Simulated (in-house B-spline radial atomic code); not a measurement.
# Ionising Es⁶⁺ with different functionals

Computed with an all-electron radial atomic-structure program (B-spline basis): four-component Dirac-Coulomb Hamiltonian, Fermi nucleus of rms radius 5.85048 fm, spin-restricted, spherical fractional occupations for the functionals. The ionisation energy is the difference of two self-consistent energies, [Rn] 5f7 → [Rn] 5f6, without Breit or QED terms; ε is the level of the shell that loses the electron (mean over j). The electron is taken from both j subshells in proportion to 2j + 1, so the result is a j average, not the step between ground levels.

Hybrids are left out here: with spherical fractional occupations of an open shell their exact exchange keeps a self-interaction that integer-occupation calculations don't have.

```json
{"method": "LDA VWN5", "rung": "LDA", "ΔSCF (eV)": "96.22", "-ε(5f) (eV)": "86.44"}
{"method": "relativistic LDA", "rung": "LDA", "ΔSCF (eV)": "96.46", "-ε(5f) (eV)": "86.67"}
{"method": "LDA PW92", "rung": "LDA", "ΔSCF (eV)": "96.21", "-ε(5f) (eV)": "86.43"}
{"method": "LDA exchange-only", "rung": "LDA", "ΔSCF (eV)": "94.23", "-ε(5f) (eV)": "84.48"}
{"method": "PBE", "rung": "GGA", "ΔSCF (eV)": "95.96", "-ε(5f) (eV)": "86.17"}
{"method": "PBEsol", "rung": "GGA", "ΔSCF (eV)": "96.00", "-ε(5f) (eV)": "86.21"}
{"method": "BLYP", "rung": "GGA", "ΔSCF (eV)": "95.65", "-ε(5f) (eV)": "85.87"}
{"method": "RPBE", "rung": "GGA", "ΔSCF (eV)": "95.92", "-ε(5f) (eV)": "86.13"}
{"method": "PW91", "rung": "GGA", "ΔSCF (eV)": "96.03", "-ε(5f) (eV)": "86.25"}
{"method": "BP86", "rung": "GGA", "ΔSCF (eV)": "96.04", "-ε(5f) (eV)": "86.26"}
{"method": "AM05", "rung": "GGA", "ΔSCF (eV)": "96.04", "-ε(5f) (eV)": "86.25"}
{"method": "OLYP", "rung": "GGA", "ΔSCF (eV)": "96.59", "-ε(5f) (eV)": "86.76"}
```

(1) How do they compare with the NIST value?

Answers

(1) NIST lists 97 eV ± 2 (tabulated theory, ground level to ground level). Errors run from -2.77 to -0.41 eV; all lie within about twice that uncertainty, so the table can't rank the methods.

Time and hardware: 12 timed runs behind this took 2.5 to 2.8 s of wall time each (median 2.6 s), on one thread (processor not recorded).
